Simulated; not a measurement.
`[SiH3][O][Sn][Cl]` + CH₃SH → `C[S][Sn][Cl]` + `O[SiH3]`  (ligand exchange at the Sn–O bond)

Program: an electronic-structure code. Geometries: PBE0-D4/def2-TZVP. ΔE: electronic, gas phase. CCSD(T)/CBS adds triple-zeta CCSD(T) − MP2 to the extrapolated MP2 energy (def2 sets, frozen cores). This one scheme is used for every species. Functionals use def2-TZVPP. def2 core potentials past Kr. For Sn outer-core shells are correlated without core-valence functions, which leaves a few kJ/mol of doubt a bond. Each species was taken in one conformer, which may not be the lowest.

```tsv
level	ΔE (eV)
BHLYP-D4	-0.07
CAM-B3LYP-D4	-0.02
revPBE	-0.18
LC-ωPBE	-0.02
```

**Question.** What does CCSD(T)/CBS give? (Estimate.)

**Answer.** The program gave: -0.08 eV. The listed levels differ from it by 0.01, 0.06, -0.10, 0.06 eV.

Largest T1 diagnostic among the species: 0.015.

In def2-TZVPP, CCSD(T) changes the Hartree–Fock value by −0.09 eV (the triples alone add −0.03 eV) and MP2 changes it by −0.13 eV. From BLYP to BHLYP (50 % exact exchange), in def2-TZVPP and without D4, ΔE moves by +0.04 eV. Leaving LDA and LC-ωPBE aside and taking each functional with its dispersion term where it has one, the values, not all of them listed here, spread over 0.20 eV, from PBE-D4 to ωB97X-V. LDA lies −0.06 eV from PBE without D4.

CCSD(T)/CBS has its own doubt, a few kJ/mol and more with outer-core shells, so smaller differences from it don't rank the levels.

Wall times of runs on species here (6 to 7 atoms): PBE-D4/def2-TZVPP single point (4 runs), 0.4 to 5 s each; PBE0-D4/def2-TZVP relaxation (4 runs), 2.7 to 57 s each. They ran on 2 to 4 threads of Intel Xeon 6975P-C (where recorded). Some hosts were shared, and the program was a development build.
